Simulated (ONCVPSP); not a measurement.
# Fm (Z = 100), ONCV: configuration errors across variants

```
Element                 : Fm (Z = 100)
Generator               : ONCVPSP 4.0.1
Type                    : optimised norm-conserving Vanderbilt (ONCV)
Functional              : PBEsol
Relativity              : scalar-relativistic
Frozen core             : [Xe] 4f14 5d10
Valence charge          : 22
Reference configuration : 5f11 6s2 6p6 6d1 7s2
Partial waves           : 6s+7s: rc 2.35 bohr, ncon 4, nbas 8, qcut 6.8 1/bohr, 2 projectors; 6p: rc 1.95 bohr, ncon 4, nbas 7, qcut 6 1/bohr, 2 projectors, debl 2.8 Ha; 6d: rc 3.35 bohr, ncon 4, nbas 8, qcut 4.2 1/bohr, 3 projectors, debl 3.5 Ha; 5f: rc 1.05 bohr, ncon 4, nbas 7, qcut 11.2 1/bohr, local
Local potential         : the f channel
Core correction         : Teter function, parameters optimised by the program
```

All-electron excitation energies from the reference (eV): (1) 5f12 6s2 6p6 6d0 7s2 -6.366; (2) 5f12 6s2 6p6 6d0 7s1 0.389; (3) 5f12 6s2 6p6 6d0 7s0 12.927.

1 further variants failed, have other tests or too few solved ones, and are left out.

A true bound ghost makes a file unfit for plane-wave use even where its test errors are small: the radial tests pick states by their node count and pass the ghost by.

Errors AE − PS in meV (a dash: test not solved or not reliable):

```json
{"change": "base", "(1)": "-101", "(2)": "-101", "(3)": "-97", "bound ghosts": "s, p", "GHOST(+) flags above zero": "d"}
{"change": "p: qcut 3.7", "(1)": "-87", "(2)": "-87", "(3)": "-85", "bound ghosts": "s, p", "GHOST(+) flags above zero": "d"}
{"change": "p: qcut 4.3", "(1)": "-88", "(2)": "-88", "(3)": "-87", "bound ghosts": "s, p", "GHOST(+) flags above zero": "d"}
{"change": "p: qcut 5.3", "(1)": "-96", "(2)": "-95", "(3)": "-93", "bound ghosts": "s, p", "GHOST(+) flags above zero": "d"}
{"change": "p: qcut 6.8", "(1)": "-107", "(2)": "-106", "(3)": "-101", "bound ghosts": "s, p", "GHOST(+) flags above zero": "d"}
{"change": "p: qcut 7.4", "(1)": "-109", "(2)": "-109", "(3)": "-104", "bound ghosts": "s, p", "GHOST(+) flags above zero": "d"}
{"change": "p: qcut 8.2", "(1)": "-113", "(2)": "-112", "(3)": "-106", "bound ghosts": "s, p", "GHOST(+) flags above zero": "d"}
```

Problem. Give the same row for: p: qcut 6.1.

Solution. -102, -101, -98; bound ghosts: s, p; GHOST(+) flags above zero: d.

Run times: 8 timed runs behind this needed 11 to 13 s of wall time each (median 12 s), on one thread (processor not recorded).
